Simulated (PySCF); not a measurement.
Molecule: `InChI=1S/C2H6O2Si/c1-5-4-2-3/h2H,5H2,1H3`.

Geometry:
| atom | x (Å) | y (Å) | z (Å) |
| --- | --- | --- | --- |
| C1 | -1.773 | -0.352 | -0.003 |
| Si2 | -0.240 | 0.700 | 0.089 |
| O3 | 1.034 | -0.436 | 0.351 |
| C4 | 2.283 | 0.003 | 0.454 |
| O5 | 2.609 | 1.155 | 0.387 |
| H6 | -2.665 | 0.281 | -0.134 |
| H7 | -1.719 | -1.051 | -0.851 |
| H8 | -1.900 | -0.937 | 0.920 |
| H9 | -0.280 | 1.645 | 1.238 |
| H10 | 0.019 | 1.422 | -1.186 |
| H11 | 2.992 | -0.838 | 0.611 |

Geometry PBE0-D3(BJ)/def2-SVP throughout; GIAO in PySCF, gas phase, one conformer, non-relativistic; equivalent atoms averaged; functional PBE0.

For orientation, 6-31G gives these shifts δ (against TMS, H2O at the same level): C4 154.6, C1 -4.4, Si2 15.7, O5 439.6, O3 179.2, H11 8.51, H9/H10 5.28, H6/H7/H8 0.60 ppm.

A run gave: C4 165.1, C1 -5.1, Si2 -10.2, O5 451.2, O3 218.0, H11 8.09, H9/H10 5.38, H6/H7/H8 0.33 ppm (shifts δ (against TMS, H2O at the same level)).

Task: Which basis set was used in that run?
A. aug-cc-pVDZ
B. def2-SVP
C. pcSseg-1
D. def2-TZVP
E. 6-31G*

Result: D. O5 tells them apart best: def2-TZVP gives 451.2, 6-31G* gives 404.9, aug-cc-pVDZ gives 418.6, pcSseg-1 gives 471.4, def2-SVP gives 439.3 ppm.

Wall-clock times with 11 atoms in the input: PBE0/6-31G NMR shielding, 3.5 s; PBE0/6-31G* NMR shielding, 4.9 s; PBE0/def2-SVP NMR shielding, 6.9 s; PBE0/aug-cc-pVDZ NMR shielding, 13 s; PBE0/pcSseg-1 NMR shielding, 13 s; PBE0/def2-TZVP NMR shielding, 17 s. They ran on one thread (processor not recorded). The times give a sense of scale, and aren't a controlled comparison.
